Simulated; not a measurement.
Results of a calculation; reference values are marked as such.
Task: Fl, 114 electrons, occupied as [Rn] 5f14 6d10 7s2 6f2 (a chosen configuration; the ground configuration is not known). Code: a radial shooting solver on a logarithmic mesh with Libxc functionals. Model: scalar-relativistic Kohn-Sham, exchange-only LDA, spin-polarised, spherical densities, finite nucleus; open shells are filled with parallel spins first (spin-orbit coupling, left out, can overturn this in heavy ions); Fermi nuclear charge, rms radius 6.1 fm (estimated from 0.836 A^(1/3) + 0.57 fm). Some entries of the table are withheld. Estimate them.

orbital  occ.  eigenvalue (eV)  <1/r> (bohr^-1)
1s down     1        -201687.8            196.1
1s up       1        -201687.8            196.1
2s down     1        -41438.74            46.29
2s up       1        -41438.74            46.29
2p down     3        -30734.03            32.16
2p up       3        -30734.03            32.16
3s down     1        -11162.33            16.40
3s up       1        -11162.33            16.40
3p down     3        -8314.555            12.60
3p up       3        -8314.555            12.60
3d down     5        -6647.964            11.29
3d up       5        -6647.964            11.29
4s down     1        -3223.414            7.155
4s up       1        -3223.413            7.155
4p down     3        -2302.753            5.738
4p up       3        -2302.753            5.738
4d down     5        -1669.691            5.120
4d up       5        -1669.691            5.120
4f down     7        -1090.460            4.754
4f up       7        -1090.460            4.754
5s down     1        -858.9873            3.402
5s up       1        -858.9869            3.402
5p down     3        -550.1421            2.753
5p up       3        -550.1416            2.753
5d down     5        -317.8324            2.353
5d up       5        -317.8319            2.353
6s down     1        -170.9899            1.562
6s up       1        -170.9880            1.562
5f down     7        -106.5901            1.925
5f up       7        -106.5892            1.925
6p down     3              (1)            1.197
6p up       3              (2)            1.197
6d up       5              (3)           0.8438
6d down     5              (4)           0.8443
7s up       1         -23.4825           0.6060
7s down     1         -23.4382           0.6074
6f up       2          -0.4594           0.1113

Result: 
(1) 6p down eigenvalue (eV): -85.9884
(2) 6p up eigenvalue (eV): -85.9864
(3) 6d up eigenvalue (eV): -25.4796
(4) 6d down eigenvalue (eV): -25.4721

Run time: the run behind this took 0.27 s on one thread (processor not recorded).
